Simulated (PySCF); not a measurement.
PBEsol on At (astatine, neutral), [Xe] 4f14 5d10 6s1 6p5 6d1, one real determinant (an excited configuration). Calculation: PySCF 2.14, in aug-cc-pwCVDZ-PP with ECP60MDF; a scalar-relativistic core potential.

```
cycle= 1 E= -261.433837830188  delta_E= -0.0129  |g|= 0.0226  |ddm|= 0.861
cycle= 2 E= -261.43409260656  delta_E= -0.000255  |g|= 0.0104  |ddm|= 0.162
cycle= 3 E= -261.434158713014  delta_E= -6.61e-05  |g|= 0.0056  |ddm|= 0.0563
cycle= 4 E= -261.4341667733  delta_E= -8.06e-06  |g|= 0.000169  |ddm|= 0.0114
cycle= 5 E= -261.434166797548  delta_E= -2.42e-08  |g|= 1.38e-05  |ddm|= 0.00128
cycle= 6 E= -261.434166797635  delta_E= -8.66e-11  |g|= 1.56e-06  |ddm|= 8.29e-05
converged SCF energy = -261.434166797635  <S^2> = 3.7508213  2S+1 = 4.0004106
```

Highest occupied orbital energy: 1.166 eV; ⟨L²⟩ = 7.96; populations by l: s 3.01, p 11.00, d 10.99, f 0.00.

**Question.** Can this result be used?

**Answer.** Not for this state. The calculation finished and met its thresholds. ⟨L²⟩ = 7.96 against 12 for a pure F term, so this real determinant mixes terms. Energies and moments cover only the electrons outside the core potential. Spin-orbit coupling, absent here, splits the open shell strongly. The outer electron is Rydberg-like, and this basis confines it to a smaller radius and binds it less than a complete one would. At PBEsol the highest occupied level has a positive energy, so only the finite basis holds that electron; for this excited configuration the basis is too tight for the outer shell.
